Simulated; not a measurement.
Isoelectronic series with 8 electrons, all held in the configuration [He] 2s2 2p4, which need not be the ground one along the series. All-electron calculation, scalar-relativistic Kohn-Sham, BLYP, spin-polarised, spherical densities, finite nucleus; open shells are filled with parallel spins first (spin-orbit coupling, left out, can overturn this in heavy ions); Fermi nuclear charge, rms radius of each element as measured or else 0.836 A^(1/3) + 0.57 fm. Program: a radial shooting solver on a logarithmic mesh with Libxc functionals. Total energies (hartree) and orbital eigenvalues (hartree) (* marks an orbital that is empty in some or all of the ions):

ion     E (hartree)     3s up*    2p down      2p up    2s down
Sr30+   -2361.05317  -58.19942  -132.0149  -133.0978  -139.4395
Tc35+   -3069.39089  -78.25754  -176.5677  -177.8138  -186.2964
Cd40+   -3877.84979  -101.4746  -227.7995  -229.2102  -240.5574
I45+    -4790.08097  -127.9689  -285.8312  -287.4079  -302.5784
Ce50+    -5810.4059  -157.8822  -350.7997  -352.5442  -372.7874
Eu55+    -6943.9079  -191.3833  -422.8590  -424.7733  -451.6964
Er60+    -8196.6703  -228.6750  -502.1806  -504.2669  -539.9249
Ta65+    -9575.8861  -269.9995  -588.9542  -591.2151  -638.2185
Pt70+   -11090.1509  -315.6486  -683.3893  -685.8275  -747.4831
Bi75+   -12749.7495  -365.9750  -785.7159  -788.3345  -868.8234
Ra80+   -14566.8909  -421.4043  -896.1864  -898.9890  -1003.585
Np85+   -16557.6369  -482.4841  -1015.075  -1018.065  -1153.525
Cf90+   -18740.1793  -549.8630  -1142.683  -1145.866  -1320.741
Lr95+   -21138.3636  -624.3801  -1279.339  -1282.719  -1507.991
Hs100+  -23783.7345  -707.1371  -1425.397  -1428.980  -1718.955

Time and hardware: 15 timed runs behind this needed 0.08 to 0.09 s of wall time each (median 0.08 s), on one thread (processor not recorded).
